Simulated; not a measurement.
Coupled-cluster run, CH$_{5}$FO$_{2}$Si, SMILES `OC[SiH](O)F`.

```yaml
crystal:
  periodic: [false, false, false]
  atoms:
    - {symbol: O, position_ang: [-1.076584, -0.939804, -0.902908]}
    - {symbol: C, position_ang: [-0.313203, -0.939167, 0.309221]}
    - {symbol: Si, position_ang: [0.551291, 0.718518, 0.446692]}
    - {symbol: O, position_ang: [1.404973, 1.004900, -0.911600]}
    - {symbol: F, position_ang: [-0.632804, 1.791387, 0.590057]}
    - {symbol: H, position_ang: [-1.814468, -0.334048, -0.790320]}
    - {symbol: H, position_ang: [0.418778, -1.745669, 0.212587]}
    - {symbol: H, position_ang: [-0.934503, -1.182556, 1.180363]}
    - {symbol: H, position_ang: [1.463385, 0.901550, 1.594179]}
    - {symbol: H, position_ang: [1.016433, 0.673689, -1.725372]}
basis:
  gaussian: {orbitals: def2-TZVPP}
correlation: {method: ccsd_t}
output: {orbitals: {seedname: orbitals}}
```

```sh
$ dft run in.yaml --threads 4 --pin off --events-out ev --progress --plain --max-ram 10444MiB
```

Output of the program, abridged:

```
Functional definition: HF
  name "HF"
  cite "Fock, Z. Phys. 61, 126 (1930) doi:10.1007/BF01340294"
  parent pbe
  exchange = exact_x
  correlation = 0
1433 factors; integrals over basis functions are off by at most 1.0e-3 eV
mean field evaluation 1: about -15754.2645 eV, gradient 5.0e1 eV
mean field evaluation 2: about -15754.5245 eV, gradient 5.0e1 eV
mean field evaluation 4: about -15759.0201 eV, gradient 3.6e0 eV
mean field evaluation 8: about -15759.0797 eV, gradient 2.8e-1 eV
mean field -15759.07993652 eV, -579.1355057792 hartree, gradient 2.2e-6 eV, S^2 0.000000; 0 other end points of the search recorded, 0 dependent functions left out
9 core orbitals not correlated: weight in the atoms' cores, before any rotation towards them, 1.000 or more for the frozen orbitals, at most 0.000 for the correlated occupied ones
reference -15759.07993652 eV, -579.1355057792 hartree; 16, 16 occupied and 211, 211 virtual orbitals, 1433 factors
second order -27.83146131 eV of doubles, -0.00000000 eV of singles
cycle   1  -27.81105133 eV  change    2.0e-2 eV  update   1.0e-1
cycle   2  -28.39646608 eV  change   -5.9e-1 eV  update   2.9e-2
cycle   3  -28.53410596 eV  change   -1.4e-1 eV  update   1.5e-2
cycle   4  -28.51841236 eV  change    1.6e-2 eV  update   3.0e-3
cycle   5  -28.51742525 eV  change    9.9e-4 eV  update   1.4e-3
cycle   6  -28.51845020 eV  change   -1.0e-3 eV  update   4.4e-4
cycle   7  -28.51824739 eV  change    2.0e-4 eV  update   1.9e-4
cycle   8  -28.51814621 eV  change    1.0e-4 eV  update   6.6e-5
cycle   9  -28.51816796 eV  change   -2.2e-5 eV  update   2.8e-5
perturbative correction -0.96247705 eV, -0.0353703791 hartree
Total energy: -15788.56058153 eV, -580.2188995005 hartree
```

Run time 73 s (4 threads of a server CPU on a shared host); peak host memory 4.6 GiB.

MP2 recovers 94.4 % of the CCSD(T) correlation energy and the triples give 3.3 %; T1 = 0.0115.
